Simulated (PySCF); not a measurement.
IK (SMILES [K][I]), singlet, geometry from GFN2-xTB (such geometries of metal compounds can be far from the true shape) (core potentials on I), with bond 2-1 at 1.5 times its length.

Input for PySCF:
```python
from pyscf import gto, scf

mol = gto.Mole()
mol.atom = '''
    K    -0.000000   -0.000000   -2.323816
    I     0.000000    0.000000    2.411507
'''
mol.basis = 'def2-svp'
mol.ecp = {'I': 'def2-svp'}
mol.charge = 0
mol.spin = 0
mol.verbose = 4
mol.build()

mf = scf.RHF(mol)
mf.kernel()
mo_i, mo_e, stable_i, stable_e = mf.stability(internal=True, external=True, return_status=True, nroots=6, tol=1e-6)
print('internally stable:', stable_i, ' externally stable:', stable_e)
if not stable_e:
    umf = mf.to_uhf() if not hasattr(mf, 'xc') else mf.to_uks()
    umf.scf_summary = {}
    umf.kernel(umf.make_rdm1(mo_e, umf.mo_occ))
mf.analyze()
```

Problem. Estimate the total energy that HF/def2-SVP run with PySCF returns for this input.

Solution. -895.7787 Eh

Problem. What is the computed dipole moment (HF/def2-SVP)?

Solution. 20.20 D

Problem. What number of basis functions does HF/def2-SVP give?

Solution. 50

Problem. What nuclear repulsion energy does HF/def2-SVP give?

Solution. 53.0817 Eh

Problem. Estimate the HOMO-LUMO gap that HF/def2-SVP returns for this input.

Solution. 5.11 eV

Problem. What HOMO energy does HF/def2-SVP give?

Solution. -6.23 eV
